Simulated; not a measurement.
Reactions of C$_{2}$H$_{8}$FNSi (`CC[SiH](N)F`).

Calculated with an electronic-structure code (gas phase, PBE0-D4/def2-TZVP geometries, no zero-point term in ΔE). CCSD(T)/CBS adds triple-zeta CCSD(T) − MP2 to the extrapolated MP2 energy (def2 sets, frozen cores). This one scheme is used for every species, atoms too. Functionals use def2-TZVPP. No spin–orbit coupling; open shells (•) take unrestricted orbitals. Spin–orbit coupling would lower the free atoms: a little for F. Elements past krypton have def2 core potentials. For Mo, Se, Sn outer-core shells are correlated without core-valence functions, so the limit isn't a true one: a few kJ/mol of doubt a bond, and 10 to 20 or more in all where bonds break to atoms. Scalar relativity is left out up to krypton. Each species was taken in one conformer, which may not be the lowest.

```
                                                                                     reaction  CCSD/CBS(def2) (kcal/mol)  PBE-D4 (kcal/mol)  r2SCAN-D4 (kcal/mol)  B2PLYP (kcal/mol)  CCSD(T)/CBS(def2) (kcal/mol)
                                                     `CC[SiH](N)F` + H₂ → `N[SiH2]F` + ethane                       -6.0               -4.2                  -4.3               -7.1                          -4.9
                                 `CC[SiH](N)F` + `[OH][SnH3]` → `N[SiH](F)[O][SnH3]` + ethane                      -35.1              -30.8                 -34.3              -34.8                         -34.7
                                                               `CC[SiH](N)F` → `CC(N)[SiH2]F`                       38.1               35.0                  37.6               37.9                          37.7
                                                        `CC[SiH](N)F` → `N[SiH2]F` + ethylene                       34.4               37.1                  37.5               32.2                          34.6
                                                             `CC[SiH](N)F` → F• + `CC[SiH]N`•                      161.4              158.1                 157.1              159.1                         163.3
                                                 `CC[SiH](N)F` → `[CH3]`• + `[CH2][SiH](N)F`•                       89.7               92.9                  84.6               88.4                          92.6
                                             `CC[SiH](N)F` + H₂Se → `N[SiH](F)[SeH]` + ethane                      -15.5              -15.5                 -15.8              -15.5                         -15.5
                          `CC[SiH](N)F` + `[SiH3]CS[SiH3]` → `CC[SiH](N)[SiH3]` + `FCS[SiH3]`                       59.8               51.1                  56.0               58.3                          59.2
`CC[SiH](N)F` + `[CH3][Mo](=[NH])(=[NH])[Cl]` → `CC[SiH](C)F` + `[NH]=[Mo](=[NH])([NH2])[Cl]`                       -0.3               -4.1                  -3.2               -2.0                          -1.1
                                                                 `CC[SiH](N)F` → `C[SiH2]NCF`                       57.6               51.7                  54.8               55.5                          57.2
```

Largest T1 diagnostic: 0.021, for `[CH3][Mo](=[NH])(=[NH])[Cl]`.

Wall times of runs on species here (2 to 16 atoms): PBE-D4/def2-TZVPP single point (20 runs), 0.1 to 7 s each on 2 to 4 threads, plus one NVIDIA H100 GPU for one of the runs; PBE0-D4/def2-TZVPP single point (20 runs), 0.05 to 8 s each on 2 to 4 threads, plus one NVIDIA H100 GPU for one of the runs; r2SCAN-D4/def2-TZVPP single point (20 runs), 0.2 to 7.5 s each on 2 to 4 threads, plus one NVIDIA H100 GPU for one of the runs; PBE0-D4/def2-TZVP relaxation (20 runs), 0.15 to 48 s each on 2 to 4 threads, plus one NVIDIA H100 GPU for 2 of the runs; CCSD(T)/def2-TZVPP single point (20 runs), 0.1 s to 10 min each on 2 to 4 threads, plus one NVIDIA H100 GPU for 2 of the runs; PBE0-D4/def2-TZVP vibrational analysis (18 runs), 0.15 s to 3.1 min each on 2 to 4 threads, plus one NVIDIA H100 GPU for one of the runs. They ran on various AMD EPYC, Arm Neoverse and Intel Xeon processors (where recorded). Some hosts and some GPUs were shared with other jobs. The program was a development build.
